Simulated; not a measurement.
Reactions of C$_{2}$H$_{3}$BO (`BC=C=O`).

Program: an electronic-structure code. Geometries: PBE0-D4/def2-TZVP. ΔE: electronic, gas phase. CCSD(T)/CBS adds triple-zeta CCSD(T) − MP2 to the extrapolated MP2 energy (def2 sets, frozen cores). This one scheme is used for every species. Functionals use def2-TZVPP. Scalar relativity is left out up to krypton. Each species was taken in one conformer, which may not be the lowest.

| reaction | PBE-D4 (eV) | CCSD(T)/CBS(def2) (eV) |
| --- | --- | --- |
| `BC=C=O` + `CNCF` → `BN(C)CF` + `C=C=O` | -0.53 | -0.61 |
| `BC=C=O` + NH₃ → `NC=C=O` + BH₃ | 2.04 | 2.01 |
| `BC=C=O` + `[OH][Al]([Cl])[Cl]` → `B[O][Al]([Cl])[Cl]` + `C=C=O` | -0.41 | -0.51 |
| `BC=C=O` + H–F → `O=C=CF` + BH₃ | 2.58 | 2.61 |
| `BC=C=O` + `[SiH3]N[SiH3]` → `BN([SiH3])[SiH3]` + `C=C=O` | -0.36 | -0.42 |
| `BC=C=O` + `CCN[SiH2]Cl` → `BN(CC)[SiH2]Cl` + `C=C=O` | -0.46 | -0.53 |
| `BC=C=O` + `C[NH][ZnH]` → `B[N](C)[ZnH]` + `C=C=O` | -0.76 | -0.80 |

Largest T1 diagnostic: 0.017, for `BC=C=O`.

Wall-clock times of runs on species here: PBE0-D4/def2-TZVP vibrational analysis (14 runs), 1.2 s to 3.5 min each. They ran on 2 to 4 threads of various AMD EPYC, Arm Neoverse and Intel Xeon processors (where recorded). Some shared hosts; development build.
